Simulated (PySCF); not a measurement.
A survey of ²⁹Si NMR shifts

In vacuum, equivalent nuclei averaged, relativity neglected, one computed conformer. Structure optimised with GFN2-xTB; shieldings: GIAO PBE0/pcSseg-1; PySCF 2.14.0 with density-fitted response routines.

Shieldings were converted by a linear fit to measured shifts: ²⁹Si: δ = 279.94 − 0.822σ (rms 8.9 ppm, 72 shifts, 25.8 ppm with the 6 outliers that the fit left out vs TMS, solution or neat liquid). Occasional misses reach two or three times the rms, and more in compound classes unlike the fitted ones.

**Question.** Give the ²⁹Si shifts of `C=C[Si@@H](O)[Si@](F)([SiH3])O[SiH3]`, `C=C[Si@@H](O)N(C)C/C=N/C`, `C#C[SiH2]O[Si@H](O)OC`, `CC[C@@H](C(F)F)[Si@@H](N)NC`, `C#CCN([SiH2]C)[SiH2]N=C`, `C[Si@H]1OCC(=O)O[SiH2]1`, `N#C[C@@]12C[C@@H]1[C@@H]2[SiH3]`.

**Answer.** 
```csv
compound,environment,δ (ppm)
[CH2:1]=[CH:2][Si@@H:3]([OH:4])[Si@:5]([F:6])([SiH3:7])[O:8][SiH3:9],"Si5: silicon bonded to F, O, 2 Si",12.3
[CH2:1]=[CH:2][Si@@H:3]([OH:4])[Si@:5]([F:6])([SiH3:7])[O:8][SiH3:9],"Si3: silicon bonded to C, O, Si, H",-25.5
[CH2:1]=[CH:2][Si@@H:3]([OH:4])[Si@:5]([F:6])([SiH3:7])[O:8][SiH3:9],"Si9: silicon bonded to O, 3 H",-44.0
[CH2:1]=[CH:2][Si@@H:3]([OH:4])[Si@:5]([F:6])([SiH3:7])[O:8][SiH3:9],"Si7: silicon bonded to Si, 3 H",-103.2
C=C[Si@@H](O)N(C)C/C=N/C,"silicon bonded to C, N, O, H",-29.7
[CH:1]#[C:2][SiH2:3][O:4][Si@H:5]([OH:6])[O:7][CH3:8],"Si3: silicon bonded to C, O, 2 H",-54.9
[CH:1]#[C:2][SiH2:3][O:4][Si@H:5]([OH:6])[O:7][CH3:8],"Si5: silicon bonded to 3 O, H",-61.4
CC[C@@H](C(F)F)[Si@@H](N)NC,"silicon bonded to C, 2 N, H",-27.7
[CH:1]#[C:2][CH2:3][N:4]([SiH2:5][CH3:6])[SiH2:7][N:8]=[CH2:9],"Si7: silicon bonded to 2 N, 2 H",-27.9
[CH:1]#[C:2][CH2:3][N:4]([SiH2:5][CH3:6])[SiH2:7][N:8]=[CH2:9],"Si5: silicon bonded to C, N, 2 H",-28.2
[CH3:1][Si@H:2]1[O:3][CH2:4][C:5](=[O:6])[O:7][SiH2:8]1,"Si2: silicon bonded to C, O, Si, H, in a 6-membered ring",-21.4
[CH3:1][Si@H:2]1[O:3][CH2:4][C:5](=[O:6])[O:7][SiH2:8]1,"Si8: silicon bonded to O, Si, 2 H, in a 6-membered ring",-26.5
N#C[C@@]12C[C@@H]1[C@@H]2[SiH3],"silicon bonded to C, 3 H",-80.4
```

Cost: 7 timed runs behind this (PBE0/pcSseg-1 NMR shielding; inputs of 14 to 24 atoms) took 29 s to 2.4 min of wall time each (median 1.9 min), on one thread of Arm Neoverse N1 or Arm Neoverse V1. The hosts were shared with other jobs, which can slow a run.
